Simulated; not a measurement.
Q: The mean radii <r> (bohr) of the occupied orbitals of an atom or ion are listed with their occupations. All-electron calculation, scalar-relativistic Kohn-Sham, r2SCAN, spin-unpolarised, spherical densities, finite nucleus; meta-GGA in the generalised Kohn-Sham scheme; Fermi nuclear charge, rms radius of each element as measured or else 0.836 A^(1/3) + 0.57 fm. Program: a radial shooting solver on a logarithmic mesh with Libxc functionals.

| orbital | occ. | <r> |
|---|---|---|
| 1s | 2 | 0.01322 |
| 2s | 2 | 0.05540 |
| 2p | 6 | 0.05189 |
| 3s | 2 | 0.1410 |
| 3p | 6 | 0.1447 |
| 3d | 10 | 0.1312 |
| 4s | 2 | 0.2804 |
| 4p | 4 | 0.2931 |

Name the element and its charge.

A: Z = 94, plutonium, charge +60: Pu60+ in [Ar] 3d10 4s2 4p4. The 1s radius gives Z: for a bare nucleus <r> = (2 gamma + 1)/(2Z) with gamma = sqrt(1 - (Z/c)^2), 0.01306 bohr for Z = 94, and screening makes it slightly larger (0.01322 here). The occupations add up to 34, and the charge is Z minus that.

Time and hardware: the calculation behind this took 0.09 s of wall time on one thread (processor not recorded).
